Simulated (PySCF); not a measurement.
Orbital gap (eV) of eight compounds of closed-shell metals: PBE beside r2SCAN, computed with PySCF for isolated molecules in the bases named; differences from unrounded values. The eight are the first of their class met in an unordered collection, after screening for sound electronic states; none was chosen by its value. Each molecule has one DFT geometry for both levels.

```
molecule                                                                                                                                           basis  r2SCAN
--------------------------------------------------------------------------------------------------------------------------------------------  ----------  ------
Mg(SiH3)(OSiH3) (H₆MgOSi₂), SMILES [SiH3][O][Mg][SiH3]                                                                                         def2-TZVP    5.22
Be(NMe2)(SeH) (C₂H₇BeNSe), SMILES C[N](C)[Be][SeH]                                                                                             def2-TZVP    4.89
Zn(SiH3)(OSiH3) (H₆OSi₂Zn), SMILES [SiH3][O][Zn][SiH3]                                                                                         def2-TZVP    5.58
Zn(Br)(Me) (CH3BrZn), SMILES [CH3][Zn][Br]                                                                                                    def2-TZVPD    6.04
CH₅GaO₂, SMILES [CH3][Ga]([OH])[OH]                                                                                                            def2-TZVP    6.46
Al(Me)(PH2)2 (CH₇AlP₂), SMILES [PH2][Al]([CH3])[PH2]                                                                                           def2-TZVP    4.28
Ga2(mu-Cl)2(H)4 (Cl₂Ga₂H₄), SMILES [Cl][GaH2].[Cl][GaH2] (of the two monomers; the molecule is their bridged dimer), neutral, multiplicity 1   def2-TZVP    6.06
Zn(Me)(OSiH3) (CH6OSiZn), SMILES [CH3][Zn][O][SiH3]                                                                                            def2-TZVP    5.85
```

**Question.** Estimate the PBE values and say how PBE differs from r2SCAN over the set. (An estimate is asked for; the answer gives what the named calculation found.)

**Answer.** 
```json
[
 {"molecule": "Mg(SiH3)(OSiH3) (H₆MgOSi₂), SMILES [SiH3][O][Mg][SiH3]", "PBE": "4.63", "difference": "-0.59"},
 {"molecule": "Be(NMe2)(SeH) (C₂H₇BeNSe), SMILES C[N](C)[Be][SeH]", "PBE": "4.25", "difference": "-0.64"},
 {"molecule": "Zn(SiH3)(OSiH3) (H₆OSi₂Zn), SMILES [SiH3][O][Zn][SiH3]", "PBE": "5.03", "difference": "-0.55"},
 {"molecule": "Zn(Br)(Me) (CH3BrZn), SMILES [CH3][Zn][Br]", "PBE": "5.37", "difference": "-0.67"},
 {"molecule": "CH₅GaO₂, SMILES [CH3][Ga]([OH])[OH]", "PBE": "5.65", "difference": "-0.81"},
 {"molecule": "Al(Me)(PH2)2 (CH₇AlP₂), SMILES [PH2][Al]([CH3])[PH2]", "PBE": "3.83", "difference": "-0.45"},
 {"molecule": "Ga2(mu-Cl)2(H)4 (Cl₂Ga₂H₄), SMILES [Cl][GaH2].[Cl][GaH2] (of the two monomers; the molecule is their bridged dimer), neutral, multiplicity 1", "PBE": "5.37", "difference": "-0.69"},
 {"molecule": "Zn(Me)(OSiH3) (CH6OSiZn), SMILES [CH3][Zn][O][SiH3]", "PBE": "5.18", "difference": "-0.66"}
]
```
PBE lies below r2SCAN in 8 and above it in 0 of the eight; the mean signed difference is -0.63 and the largest -0.81 eV.
